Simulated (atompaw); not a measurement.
**Cm PAW (atompaw): all-electron and pseudo phase curves**

```
Element                 : Cm
Generator               : atompaw 4.2.0.5
Type                    : PAW
Functional              : PBE
Relativity              : non-relativistic
Frozen core             : [Xe] 4f14 5d10
Valence charge          : 18
Reference configuration : 5f7 6s2 6p6 6d1 7s1 7p0 (charge +1)
Partial waves           : 6s (bound): rc 2.45 bohr; 7s (bound): rc 2.85 bohr; 6p (bound): rc 2.30 bohr; 7p (bound, empty): rc 3.00 bohr; 6d (bound): rc 3.00 bohr; 6d channel at 2.25 Ry: rc 3.00 bohr; 5f (bound): rc 1.00 bohr; 5f channel at -0.75 Ry: rc 1.00 bohr
Local potential         : bessel scheme, radius 2.25 bohr
Core correction         : smooth core density matched at 2.30 bohr
Augmentation charge     : besselshape compensation charge, radius 2.65 bohr; PAW radius 3.00 bohr; waves and projectors: custom polynom2 7 10 vanderbiltortho
```

The phase is arctan(r·u′/u) with u = r·R(r), unwrapped; energies in Ry, scanned from -5 to 5 Ry. A pole is an energy at which the radial function vanishes at the test radius. The pseudo phase is shifted by a multiple of π to meet the all-electron one at the reference energy, and phase errors are pseudo minus all-electron; the curves can meet again beyond the range given. Levels narrower than the energy grid can be missing from the lists of poles.

```tsv
channel	radius (bohr)	reference energy (Ry)	poles, all-electron	poles, pseudo	unbroken range about the reference energy with phases within 0.05 rad	phase error 1 Ry above the reference energy (rad)
s	3.02	-0.60	-3.23, 2.63	-3.23, 0.41	below -0.3	-0.588
p	3.02	-0.40	-2.00, 3.69	-2.00, 3.07	below 0.7	-0.033
d	3.02	-0.67	0.09	0.10	the whole range	+0.003
f	3.02	-1.52	-1.48, 2.91	-1.48, 2.94	below 4.9	+0.000
```

A Bessel basis up to 400 Ry misses an occupied level by 1.41 Ry, so cutoffs and ghosts were not judged.

Phases in the p channel:

| E (Ry) | all-electron | pseudo |
| --- | --- | --- |
| -5.00 | 1.397 | 1.395 |
| -4.76 | 1.390 | 1.388 |
| -4.52 | 1.382 | 1.381 |
| -4.28 | 1.373 | 1.372 |
| -4.04 | 1.362 | 1.361 |
| -3.80 | 1.349 | 1.348 |
| -3.56 | 1.332 | 1.331 |
| -3.32 | 1.309 | 1.308 |
| -3.08 | 1.274 | 1.272 |
| -2.84 | 1.211 | 1.209 |
| -2.60 | 1.043 | 1.040 |
| -2.36 | -0.183 | -0.186 |
| -2.12 | -1.455 | -1.455 |
| -1.88 | -1.631 | -1.632 |
| -1.64 | -1.703 | -1.704 |
| -1.40 | -1.750 | -1.751 |
| -1.16 | -1.790 | -1.791 |
| -0.92 | -1.830 | -1.831 |
| -0.68 | -1.876 | -1.876 |
| -0.44 | -1.933 | -1.933 |
| -0.20 | -2.010 | -2.010 |
| 0.04 | -2.126 | -2.127 |
| 0.28 | -2.318 | -2.324 |
| 0.52 | -2.665 | -2.688 |
| 0.76 | -3.235 | -3.290 |
| 1.00 | -3.796 | -3.857 |
| 1.24 | -4.132 | -4.181 |
| 1.48 | -4.318 | -4.358 |
| 1.72 | -4.429 | -4.465 |
| 1.96 | -4.503 | -4.537 |
| 2.20 | -4.555 | -4.589 |
| 2.44 | -4.594 | -4.630 |
| 2.68 | -4.625 | -4.664 |
| 2.92 | -4.651 | -4.694 |
| 3.16 | -4.673 | -4.723 |
| 3.40 | -4.692 | -4.753 |
| 3.64 | -4.709 | -4.787 |
| 3.88 | -4.725 | -4.831 |
| 4.12 | -4.740 | -4.902 |
| 4.36 | -4.755 | -5.058 |
| 4.60 | -4.770 | -5.738 |
| 4.84 | -4.785 | -7.297 |

Cost: the atompaw run behind this needed 0.96 s of wall time on one thread (processor not recorded).
